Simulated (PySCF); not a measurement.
Isomers of C7H15P, mass 130.091 u with the commonest isotopes. Level of theory: PBE0/pcSseg-1 in PySCF (dipole) on a GFN2-xTB geometry, gas phase. One conformer each, none proved a minimum here; rigid rotors.

Question: Order these by out-of-plane moment Σ m c² = (Ia + Ib − Ic)/2, largest first.
A. `[CH3:1][CH2:2][C:3]([CH3:4])([CH3:5])[P:6]1[CH2:7][CH2:8]1` with C1–C2–C3–C4 62°, C2–C3–P6–C7 122°
B. `[CH3:1][CH2:2][CH2:3][CH2:4][P:5]1[CH2:6][CH2:7][CH2:8]1` with C1–C2–C3–C4 180°, C2–C3–C4–P5 61°, C3–C4–P5–C6 84°, C4–P5–C6–C7 85°, P5–C6–C7–C8 13°, C6–C7–C8–P5 -13°, C4–P5–C8–C7 -87°
C. `[CH3:1][CH2:2][P:3]1[CH2:4][CH2:5][CH2:6][CH2:7][CH2:8]1` with C1–C2–P3–C4 174°, C2–P3–C4–C5 -160°, P3–C4–C5–C6 66°, C4–C5–C6–C7 -62°, C5–C6–C7–C8 62°
D. `[CH2:1]=[CH:2][P:3]([CH2:4][CH3:5])[CH2:6][CH2:7][CH3:8]` with C1–C2–P3–C4 129°, C2–P3–C4–C5 177°, C2–P3–C6–C7 72°, P3–C6–C7–C8 180°
E. `[CH2:1]=[CH:2][PH:3][CH2:4][C:5]([CH3:6])([CH3:7])[CH3:8]` with C1–C2–P3–C4 122°, C2–P3–C4–C5 176°
F. `[CH2:1]=[P:2]([CH3:3])([CH3:4])[CH:5]1[CH2:6][CH2:7][CH2:8]1` with C1–P2–C5–C6 45°, P2–C5–C6–C7 -102°, C5–C6–C7–C8 -10°, C6–C7–C8–C5 10°, P2–C5–C8–C7 101°
G. `[CH2:1]=[C:2]([CH3:3])[P:4]([CH3:5])[CH:6]([CH3:7])[CH3:8]` with C1–C2–P4–C5 147°, C2–P4–C6–C7 66°
H. `[CH3:1][PH:2][CH:3]1[CH2:4][CH2:5][CH2:6][CH2:7][CH2:8]1` with C1–P2–C3–C4 -78°, P2–C3–C4–C5 -178°, C3–C4–C5–C6 58°, C4–C5–C6–C7 -58°, C5–C6–C7–C8 58°

Answer: F (86.97 u·Å²), A (80.27 u·Å²), G (67.75 u·Å²), E (65.73 u·Å²), B (54.98 u·Å²), C (31.22 u·Å²), D (30.57 u·Å²), H (29.14 u·Å²).

Question: Order these by dipole moment, smallest first.
A. `[CH2:1]=[C:2]([CH3:3])[P:4]([CH3:5])[CH:6]([CH3:7])[CH3:8]` with C1–C2–P4–C5 147°, C2–P4–C6–C7 66°
B. `[CH2:1]=[CH:2][P:3]([CH2:4][CH3:5])[CH2:6][CH2:7][CH3:8]` with C1–C2–P3–C4 129°, C2–P3–C4–C5 177°, C2–P3–C6–C7 72°, P3–C6–C7–C8 180°
C. `[CH3:1][CH2:2][P:3]1[CH2:4][CH2:5][CH2:6][CH2:7][CH2:8]1` with C1–C2–P3–C4 174°, C2–P3–C4–C5 -160°, P3–C4–C5–C6 66°, C4–C5–C6–C7 -62°, C5–C6–C7–C8 62°
D. `[CH2:1]=[P:2]([CH3:3])([CH3:4])[CH:5]1[CH2:6][CH2:7][CH2:8]1` with C1–P2–C5–C6 45°, P2–C5–C6–C7 -102°, C5–C6–C7–C8 -10°, C6–C7–C8–C5 10°, P2–C5–C8–C7 101°

Answer: B (1.12 D), C (1.24 D), A (1.48 D), D (3.16 D).

Question: Order these by rotational constant C, smallest first.
A. `[CH3:1][CH2:2][P:3]1[CH2:4][CH2:5][CH2:6][CH2:7][CH2:8]1` with C1–C2–P3–C4 174°, C2–P3–C4–C5 -160°, P3–C4–C5–C6 66°, C4–C5–C6–C7 -62°, C5–C6–C7–C8 62°
B. `[CH2:1]=[CH:2][PH:3][CH2:4][C:5]([CH3:6])([CH3:7])[CH3:8]` with C1–C2–P3–C4 122°, C2–P3–C4–C5 176°
C. `[CH3:1][PH:2][CH:3]1[CH2:4][CH2:5][CH2:6][CH2:7][CH2:8]1` with C1–P2–C3–C4 -78°, P2–C3–C4–C5 -178°, C3–C4–C5–C6 58°, C4–C5–C6–C7 -58°, C5–C6–C7–C8 58°
D. `[CH3:1][CH2:2][CH2:3][CH2:4][P:5]1[CH2:6][CH2:7][CH2:8]1` with C1–C2–C3–C4 180°, C2–C3–C4–P5 61°, C3–C4–P5–C6 84°, C4–P5–C6–C7 85°, P5–C6–C7–C8 13°, C6–C7–C8–P5 -13°, C4–P5–C8–C7 -87°
E. `[CH2:1]=[P:2]([CH3:3])([CH3:4])[CH:5]1[CH2:6][CH2:7][CH2:8]1` with C1–P2–C5–C6 45°, P2–C5–C6–C7 -102°, C5–C6–C7–C8 -10°, C6–C7–C8–C5 10°, P2–C5–C8–C7 101°
F. `[CH2:1]=[C:2]([CH3:3])[P:4]([CH3:5])[CH:6]([CH3:7])[CH3:8]` with C1–C2–P4–C5 147°, C2–P4–C6–C7 66°

Answer: D (767.5 MHz), B (792.9 MHz), C (846.3 MHz), A (926.8 MHz), F (1046 MHz), E (1183 MHz).

```csv
SMILES,point group,Ia (u·Å²),Ib (u·Å²),Ic (u·Å²),κ,μa (D),μb (D),μc (D)
C=P(C)(C)C1CCC1,near Cs,198.04,403.02,427.11,-0.90,1.29,0.10,2.88
CCP1CCCCC1,C1,153.20,454.50,545.27,-0.84,0.26,0.07,1.21
CCCCP1CCC1,C1,120.39,648.01,658.45,-0.99,0.37,0.32,1.16
C=C(C)P(C)C(C)C,C1,230.71,387.95,483.16,-0.55,0.15,0.21,1.45
CPC1CCCCC1,C1,148.25,507.16,597.13,-0.88,0.56,0.49,1.14
C=CP(CC)CCC,C1,286.98,441.95,667.79,-0.23,0.18,0.11,1.09
CCC(C)(C)P1CC1,C1,221.12,367.96,428.54,-0.65,0.27,0.49,1.17
C=CPCC(C)(C)C,C1,146.04,622.82,637.40,-0.99,0.36,1.06,0.37
```

Timing: 8 timed runs behind this (PBE0/pcSseg-1 NMR shielding; inputs of 23 atoms) took 33 s to 2.4 min of wall time each (median 46 s), on one thread of various Arm Neoverse and Intel Xeon processors (where recorded). Some hosts were shared, so the times are rough.
